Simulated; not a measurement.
The numbers below are computed, except where a source is named.
Species: Db V. Configuration: [Rn] 5f14 6d1. Code: a radial shooting solver on a logarithmic mesh with Libxc functionals. Model: scalar-relativistic Kohn-Sham, B86b exchange with PBE correlation, spin-polarised, spherical densities, finite nucleus; open shells are filled with parallel spins first (spin-orbit coupling, left out, can overturn this in heavy ions); Fermi nuclear charge, rms radius 5.96 fm (estimated from 0.836 A^(1/3) + 0.57 fm).

Unscreened Slater integrals over Kohn-Sham orbitals (eV). They are taken over the spin-up orbitals. Empty in this configuration: 7s.

integral,value
"F0(6d,6d)",12.562
"F2(6d,6d)",6.8184
"F4(6d,6d)",4.5945
"F0(6d,5f)",15.479
"F2(6d,5f)",4.8075
"F4(6d,5f)",2.4576
"G1(6d,5f)",2.0808
"G3(6d,5f)",1.7224
"G5(6d,5f)",1.3459
"F0(6d,6p)",14.344
"F2(6d,6p)",7.0698
"G1(6d,6p)",7.8711
"G3(6d,6p)",4.9711
"F0(6d,6s)",15.064
"G2(6d,6s)",3.7129
"F0(6d,7s)",10.745
"G2(6d,7s)",3.9394
"F0(5f,5f)",27.639
"F2(5f,5f)",13.873
"F4(5f,5f)",9.1384
"F6(5f,5f)",6.7437
"F0(5f,6p)",20.463
"F2(5f,6p)",8.5575
"G2(5f,6p)",4.8426
"G4(5f,6p)",3.6984
"F0(5f,6s)",24.021
"G3(5f,6s)",6.9149
"F0(5f,7s)",12.283
"G3(5f,7s)",0.71696
"F0(6p,6p)",17.675
"F2(6p,6p)",9.7195
"F0(6p,6s)",19.403
"G1(6p,6s)",11.679
"F0(6p,7s)",11.619
"G1(6p,7s)",1.4864
"F0(6s,6s)",22.082
"F0(6s,7s)",11.995
"G0(6s,7s)",0.59278
"F0(7s,7s)",9.7568

Derived for the open shells (J is the average intra-shell exchange parameter used in DFT+U). 6d: Racah B = F2/49 - 5 F4/441 = 0.08706 eV, C = 35 F4/441 = 0.3646 eV, C/B = 4.19, F4/F2 = 0.674, J = (F2 + F4)/14 = 0.8152 eV.

Cost: the calculation behind this needed 0.42 s (wall time) on one thread (processor not recorded).
